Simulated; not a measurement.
Reaction (cleavage of the Zn–Si bond): `C[SiH2][Zn][NH2]` + CH₃OH → `C[O][Zn][NH2]` + `C[SiH3]`

Program: an electronic-structure code. Geometries: PBE0-D4/def2-TZVP. ΔE: electronic, gas phase. CCSD(T)/CBS is the MP2 limit (def2-TZVPP, def2-QZVPP) plus CCSD(T) − MP2 in def2-TZVPP, frozen cores. This one scheme is used for every species. Functionals use def2-TZVPP. Scalar relativity is left out up to krypton. Each species was taken in one conformer, which may not be the lowest.

```
             level  ΔE (kcal/mol)  difference from CCSD(T)/CBS
         revPBE-D4            0.9                          2.7
           PBE0-D4            1.6                          3.4
        r2SCANh-D4           -0.8                          1.0
          BHLYP-D4           -1.7                          0.1
      CAM-B3LYP-D4           -2.5                         -0.7
           ωB97X-V           -1.9                         -0.1
            B2PLYP           -2.8                         -1.0
               PBE            1.3                          3.1
              PBE0            1.4                          3.2
RPA@PBE/def2-TZVPP           -3.9                         -2.1
     CCSD/def2-SVP           -4.0                         -2.2
  CCSD(T)/def2-SVP           -3.8                         -2.0
   CCSD/def2-TZVPP           -2.7                         -0.9
CCSD(T)/def2-TZVPP           -2.6                         -0.8
SCS-MP2/def2-QZVPP           -4.3                         -2.5
     MP2/CBS(def2)           -2.8                         -1.0
       CCSD(T)/CBS           -1.8                            0
```

Largest T1 diagnostic among the species: 0.016.

From r2SCAN to r2SCAN0 (25 % exact exchange), in def2-TZVPP and without D4, ΔE moves by +0.8 kcal/mol. Leaving LDA and LC-ωPBE aside and taking each functional with its dispersion term where it has one, the values spread over 4.4 kcal/mol, from B2PLYP to PBE0-D4. At CCSD(T), def2-SVP lies −2.0 kcal/mol from the extrapolated value and def2-TZVPP −0.7 kcal/mol.

CCSD(T)/CBS has its own doubt, a few kJ/mol, so smaller differences from it don't rank the levels.

Wall-clock times of runs on species here (6 to 11 atoms): CCSD(T)/def2-SVP single point (2 runs), 0.35 to 0.55 s each on 2 to 4 threads; PBE0-D4/def2-TZVPP single point (4 runs), 0.7 to 7.5 s each on 2 to 4 threads; PBE-D4/def2-TZVPP single point (4 runs), 0.75 to 5.5 s each on 2 to 4 threads; r2SCANh-D4/def2-TZVPP single point (4 runs), 1.2 to 12 s each on 2 to 4 threads; CCSD(T)/def2-TZVPP single point (2 runs), 3.9 to 6.5 s each on 2 to 4 threads; CCSD(T)/def2-QZVPP single point, 87 s on 2 threads. They ran on various AMD EPYC, Arm Neoverse and Intel Xeon processors (where recorded). Some hosts were shared, and the program was a development build.
